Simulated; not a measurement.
# Relative stability

Two relaxed structures of CH4NSSi (charge +1), closed shell (PBE0-D4/def2-TZVP; forces vanish, vibrations not checked).

A:

N1  (0.252, 1.059, 0.293)
C2  (-0.213, -0.324, 0.413)
Si3  (-0.266, -1.533, -0.788)
S4  (-0.332, -2.890, -2.116)
H5  (0.576, 1.288, -0.648)
H6  (-0.491, 1.729, 0.516)
H7  (1.036, 1.251, 0.925)
H8  (-0.562, -0.580, 1.406)
(Å)

B:

```xyz
8
angstrom
N 0.2138 1.1101 0.1954
C -0.1770 -1.5419 -0.6858
Si -1.0907 -0.3350 0.3792
S 0.1572 -2.6138 -1.6957
H 0.2461 1.4800 -0.7541
H -0.0678 1.8859 0.7957
H 1.1622 0.8530 0.4649
H -0.5486 -0.8469 1.6787
```

Program: an electronic-structure code. Basis: def2-TZVPP. Cores are frozen in the correlated methods. B3LYP uses VWN-RPA correlation.

(1) Which structure is lower at CCSD(T), and by how much? (An estimate is asked for; the value comes from the calculation.)

No T1 diagnostic of these runs exceeds 0.020. The restricted Hartree–Fock reference is unstable towards an unrestricted one at one or more of these structures.

Results:

(1) Computed: B, by 0.453 eV (electronic energy, against the other). By their contacts, A is CH₄NSSi ([NH3][CH][Si][S]), total charge +1 and B is CH₄NSSi ([NH3][SiH][C][S]), total charge +1.

All methods give the same order:

```tsv
method	E(B) − E(A) (eV)
PBE-D4	-0.412
r2SCAN-D4	-0.390
PBE0-D4	-0.225
B3LYP-D4	-0.462
wB97M-V	-0.320
HF	-0.192
MP2	-0.399
CCSD	-0.360
CCSD(T)	-0.453
```

Labels in which every atom is bracketed show which atoms are joined, not bond orders.

For scale, one of the runs: CCSD(T)/def2-TZVPP, 202 basis functions, launched by `dft run in.yaml --threads 2 --pin off --events-out ev --progress --plain --max-ram 4352MiB`. Hardware: 2 CPU threads of an Intel Xeon, shared host. Wall time 42 s; peak host memory 2.4 GiB.
